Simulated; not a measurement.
Isolated molecules relaxed with PBE0-D4/def2-TZVP; ΔE leaves out vibrations. CCSD(T)/CBS adds triple-zeta CCSD(T) − MP2 to the extrapolated MP2 energy (def2 sets, frozen cores). For Ge, Se outer-core shells are correlated without core-valence functions, which leaves a few kJ/mol of doubt a bond. Scalar relativity is left out up to krypton. One conformer a species, not always the lowest.

`[SeH][CH]1[CH2][GeH2]1` + `OPO` → `OP(O)[SeH]` + `[CH2]1[CH2][GeH2]1`  (ligand exchange at the Se–C bond)

```tsv
species	HF/def2-TZVPP energy (Eh)
`[SeH][CH]1[CH2][GeH2]1`	-4554.39977
`OPO`	-492.33024
`OP(O)[SeH]`	-2892.19187
`[CH2]1[CH2][GeH2]1`	-2154.56214
```

(1) Work out ΔE.

Largest T1 diagnostic among the species: 0.013.

Answers

(1) ΔE = (-2892.19187) + (-2154.56214) − (-4554.39977) − (-492.33024) = -0.02400 Eh = -63.0 kJ/mol. CCSD(T)/CBS gives -67.4 kJ/mol.

From PBE to PBE0 (25 % exact exchange), in def2-TZVPP and without D4, ΔE moves by +4.8 kJ/mol.

Wall-clock times of runs on species here: PBE0-D4/def2-TZVP vibrational analysis (3 runs), 31 s to 2.1 min each. They ran on 2 threads of various AMD EPYC, Arm Neoverse and Intel Xeon processors. Shared hosts; development build.
